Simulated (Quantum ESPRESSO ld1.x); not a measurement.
Fr57+, 30 electrons, occupied as [Ar] 3d10 4s2.

Method: non-relativistic Kohn-Sham, LDA (Slater exchange, VWN5 correlation), spin-unpolarised, spherical densities, point nucleus; relativity is left out, which matters for an element this heavy; computed with ld1.x of Quantum ESPRESSO 7.5.

Energy parts (hartree):
total: -19860.8827
kinetic: 19857.7910
electron-nucleus: -42801.6835
Hartree: 3342.5866
exchange-correlation: -259.5767

Orbitals (lengths in bohr, moments of r in powers of bohr; <r^-3> diverges for s and p1/2; r(max) is where P^2 peaks):
| orbital | occ. | eigenvalue (hartree) | <r^2> | <r^4> | r(max) | <r^-3> |
|---|---|---|---|---|---|---|
| 1s | 2 | -3404.7931 | 0.0004042 | 4.113e-07 | 0.012 | - |
| 2s | 2 | -680.8828 | 0.006204 | 0.00006423 | 0.063 | - |
| 2p | 6 | -662.1540 | 0.004558 | 0.00003986 | 0.049 | 23710 |
| 3s | 2 | -250.0847 | 0.03609 | 0.001902 | 0.168 | - |
| 3p | 6 | -241.3942 | 0.03284 | 0.001639 | 0.157 | 5577 |
| 3d | 10 | -225.5274 | 0.02475 | 0.001029 | 0.123 | 1008 |
| 4s | 2 | -127.8532 | 0.1300 | 0.02310 | 0.342 | - |

The highest occupied level is 4s at -3479.1 eV. For comparison, the ionisation energy in NIST's Atomic Spectra Database is 3828 eV (theoretical). In exact Kohn-Sham theory the highest level is minus the ionisation energy, but local and semilocal functionals leave it too shallow, through self-interaction and a potential that decays too fast; potentials with the right tail come closer. The density falls to 0.001 e/bohr^3 at r = 0.80 bohr. Virial ratio -V/T = 2.00016. Summed over all electrons, <r^2> = 0.8172 bohr^2, which gives a Langevin (diamagnetic) susceptibility term of -0.647 x 10^-6 cm^3/mol.

Time and hardware: the calculation behind this took 1.1 s (wall time) on one thread (processor not recorded).
